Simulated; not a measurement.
Ionisation ladder of argon, from Ar to Ar5+. Each ion is in the ground configuration listed by NIST, and IE = E(next ion) - E(this ion). All-electron calculation, scalar-relativistic Kohn-Sham, r2SCAN, spin-polarised, spherical densities, finite nucleus; open shells are filled with parallel spins first; meta-GGA in the generalised Kohn-Sham scheme; Fermi nuclear charge, rms radius 3.4274 fm. Program: a radial shooting solver on a logarithmic mesh with Libxc functionals.

[
 {"species": "Ar", "configuration": "[Ar]", "E (hartree)": "-529.40910", "IE, Delta-SCF (eV)": "16.156", "-e(HOMO) (eV)": "10.711", "HOMO": "3p", "<r> HOMO (bohr)": "1.66", "IE, NIST (eV)": "15.760", "kind": "exp.", "error (eV)": "+0.396"},
 {"species": "Ar+", "configuration": "[Ne] 3s2 3p5", "E (hartree)": "-528.81540", "IE, Delta-SCF (eV)": "27.783", "-e(HOMO) (eV)": "21.806", "HOMO": "3p down", "<r> HOMO (bohr)": "1.56", "IE, NIST (eV)": "27.630", "kind": "exp.", "error (eV)": "+0.153"},
 {"species": "Ar2+", "configuration": "[Ne] 3s2 3p4", "E (hartree)": "-527.79439", "IE, Delta-SCF (eV)": "40.135", "-e(HOMO) (eV)": "33.895", "HOMO": "3p down", "<r> HOMO (bohr)": "1.48", "IE, NIST (eV)": "40.74", "kind": "semi-emp.", "error (eV)": "-0.600"},
 {"species": "Ar3+", "configuration": "[Ne] 3s2 3p3", "E (hartree)": "-526.31947", "IE, Delta-SCF (eV)": "59.849", "-e(HOMO) (eV)": "52.402", "HOMO": "3p up", "<r> HOMO (bohr)": "1.39", "IE, NIST (eV)": "59.6", "kind": "semi-emp.", "error (eV)": "+0.269"},
 {"species": "Ar4+", "configuration": "[Ne] 3s2 3p2", "E (hartree)": "-524.12006", "IE, Delta-SCF (eV)": "75.137", "-e(HOMO) (eV)": "67.410", "HOMO": "3p up", "<r> HOMO (bohr)": "1.33", "IE, NIST (eV)": "74.8", "kind": "semi-emp.", "error (eV)": "+0.297"},
 {"species": "Ar5+", "configuration": "[Ne] 3s2 3p1", "E (hartree)": "-521.35883", "IE, Delta-SCF (eV)": "90.789", "-e(HOMO) (eV)": "82.948", "HOMO": "3p up", "<r> HOMO (bohr)": "1.28", "IE, NIST (eV)": "91.29", "kind": "exp.", "error (eV)": "-0.501"}
]

Reference values: NIST Atomic Spectra Database (exp. = measured, semi-emp. = semi-empirical, theory = theoretical value adopted there). Errors are taken from the NIST values before rounding. The ionisation energy per charge of the ion left behind rises most, in proportion, at Ar3+ ([Ne] 3s2 3p3), from 13.378 to 14.962 eV. Against the entries that are not theoretical the mean signed error is +0.3 % and the largest +2.5 %. Open shells are spherical and high-spin; term and fine-structure splittings are not resolved.

Run times: 7 timed runs behind this took 0.09 to 3.8 s of wall time each (median 0.12 s), on one thread (processor not recorded).
